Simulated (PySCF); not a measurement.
An unknown shows these calculated signals:

1H NMR (400 MHz, computed): δ 9.04 (d, 2H), 7.44 (m, 2H), 6.15 (m, 1H), 4.07 (m, 1H), 4.07 (m, 1H), -0.05 (m, 3H).

13C{1H} NMR (computed): δ 155.2 (CH), 150.1 (C), 131.6 (CH), -10.9 (CH3).

[PySCF 2.14: GFN2-xTB structure; σ from GIAO-PBE0/pcSseg-1; no relativistic terms; one averaged value for each set of equivalent atoms; one computed conformer; in vacuum]

Shifts are taken against calculated references (same method and geometry level): TMS for 1H (31.72 ppm), 13C (186.93 ppm).

Which of these does the molecule contain: a tert-butyl group, a nitrile, a heteroaromatic ring, a Si–CH3 group, a Si–H bond, a (CH3)2CH unit?

Results:


- A tert-butyl group: no.
- A nitrile: no.
- A heteroaromatic ring: yes.
- A Si–CH3 group: yes (δC -10.9; δH -0.05 (m)).
- A Si–H bond: yes (δH 4.07 (m), 4.07 (m)).
- A (CH3)2CH unit: no.

The data belong to `C[SiH2][Si@H](F)c1ccncc1`, C₆H₁₀FNSi₂; they needn't prove each group on their own.

Carbon signals by region: 3 in the sp2 and nitrile region (100–160 ppm), 1 below 50 ppm.

Splittings by 19F in the carbon and heteronuclear signals aren't shown, as no couplings were computed. Shifts are as computed. Against solution values, carbons near 30 ppm lie about +3 ppm off and those near 130 ppm about +5 ppm. Of 1211 compounds with measured shifts, 218 miss one by over three times the rms of a fit or turn the order of signals round; such compounds aren't used in these exercises. Multiplicities follow the n + 1 count of equivalent neighbours, as no J values were calculated; m marks all less simple cases, F and P coupling included.

The PBE0/pcSseg-1 NMR shielding run behind this (20 atoms in its input) took 1.9 min on one thread of Arm Neoverse N1, with a peak memory of 1.1 GiB. The host was shared with other jobs, which can slow a run.
